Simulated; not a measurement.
Species: LiOH (charge 0, triplet). 
Structure (B3LYP-D3(BJ)/def2-TZVP minimum search):
```
O
H 1 0.9899
Li 1 2.0001 2 111.23
```
Charge 0, spin multiplicity 3.

Basis-set convergence of Hartree-Fock and CCSD(T) correlation energies (hartree) with the program. Frozen core in correlated methods unless marked; unrestricted references for open shells; no spin-orbit coupling. No relativistic terms.

| basis | functions | E(HF) | E(corr, CCSD(T)) |
|---|---|---|---|
| def2-SVPD | 43 | -82.76588 | -0.17888 |
| def2-TZVPPD | 79 | -82.86277 | -0.22248 |
| def2-QZVPPD | 134 | ___ | ___ |

Task: Fill in the missing entries.

Result: 
- def2-QZVPPD, E(HF): -82.86627
- def2-QZVPPD, E(corr, CCSD(T)): -0.23887
